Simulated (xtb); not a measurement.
The xtb input:
```
$ xtb mol.xyz --gfn 0 --uhf 1 --gbsa chcl3 --json

# file mol.xyz
17

C      2.53390896    -0.89210378     0.20590525
C      1.21594166    -0.19811550     0.03625603
C      1.18719148     1.16182900    -0.29835815
C     -0.03004495     1.75356138    -0.43084276
C     -1.23074991     1.12998049    -0.26412531
C     -1.21484095    -0.22609908     0.06966145
C     -2.49545641    -0.98387104     0.25333052
C      0.01264273    -0.86205001     0.21284658
H      3.17885006    -0.70440480    -0.65107387
H      3.04337353    -0.52034798     1.09507122
H      2.39572473    -1.96546748     0.31160996
H      2.11104764     1.70257665    -0.44092707
H     -2.16914990     1.65112292    -0.38248307
H     -2.45617114    -1.58588259     1.15972643
H     -3.34404839    -0.30748003     0.31834684
H     -2.65639169    -1.65644859    -0.58971636
H      0.02520938    -1.91245693     0.47140435
```

What does this run give for the total energy, partial charges in atom order?


| Item | Result |
|---|---|
| total energy | -21.792549 Ha |
| partial charges in atom order | C1 -0.39, C2 0.07, C3 -0.09, C4 -0.15, C5 -0.09, C6 0.07, C7 -0.39, C8 -0.17, H9 0.14, H10 0.14, H11 0.14, H12 0.10, H13 0.10, H14 0.14, H15 0.14, H16 0.14, H17 0.11 |
